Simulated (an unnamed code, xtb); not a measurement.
**Ranking isomers of C4H9N3Si**

9 gas-phase structures of C4H9N3Si, from a drawn sample of its isomers (lower ones may exist). Each was relaxed with GFN2-xTB; where two conformers were screened, the lower at r2SCAN-D4/def2-SVP is listed:

A. `CCc1n[nH]c([SiH3])n1`, a singlet
B. `CCn1nncc1[SiH3]`, a singlet
C. `N#C/C=C/CN[SiH2]N`, a singlet
D. `N[SiH2]Cc1cn[nH]c1`, a singlet
E. `CCc1cnn([SiH3])n1`, a singlet
F. `N#C[SiH]1NCCCN1`, a singlet
G. `C[SiH2]c1ncnn1C`, a singlet
H. `C[SiH](C)n1ccnn1`, a singlet
I. `Cc1nn(C)nc1[SiH3]`, a singlet

Q: Make a reasoned guess at their ranking by r2SCAN-D4/def2-SVP single-point energy.

A: Calculated order at r2SCAN-D4/def2-SVP: F (0.000), D (0.553), H (0.624), G (0.806), C (0.938), A (0.967), E (1.253), I (1.514), B (1.825) eV. Less than 1 kcal/mol parts C and A, so the order within that pair means little.

Energies above the lowest of each column, in eV; the last columns are at PBE0-D3(BJ)/def2-SVP geometries and were run for some of them only (a dash: not run or not comparable):

| structure | GFN2-xTB | HF/STO-3G | r2SCAN-D4/def2-SVP | PBE0-D3(BJ)/def2-SVP | CCSD(T)/def2-SVP + ΔMP2/def2-TZVPP |
| --- | --- | --- | --- | --- | --- |
| F | 0.518 | 0.000 | 0.000 | 0.000 | 0.000 |
| D | 0.472 | 2.078 | 0.553 | 0.601 | 1.137 |
| H | 0.777 | 0.724 | 0.624 | 0.735 | 1.207 |
| G | 0.413 | 1.301 | 0.806 | 0.891 | – |
| C | 1.242 | 2.640 | 0.938 | – | – |
| A | 0.279 | 1.564 | 0.967 | – | – |
| E | 0.000 | 1.355 | 1.253 | – | – |
| I | 0.588 | 2.009 | 1.514 | – | – |
| B | 0.810 | 2.209 | 1.825 | – | – |

CCSD(T)/def2-SVP + ΔMP2/def2-TZVPP puts F lowest of those it was run on; GFN2-xTB picks E. Flexible structures stand in one conformer each, not always the lowest. H keeps a small imaginary mode. Frequencies (GFN2-xTB) were run for D, F, H alone. ΔMP2 is the change of the MP2 energy from the smaller to the larger basis.

Over these structures GFN2-xTB departs from r2SCAN-D4/def2-SVP by 0.533 eV on average once a common shift is removed. The r2SCAN-D4/def2-SVP energy: about 2.5 s on a shared host. (unnamed code, xtb 6.7.1.)

Hardware for the timed runs behind this: 4 threads of Arm Neoverse V1. The machines were shared, and the unnamed code was a development build.
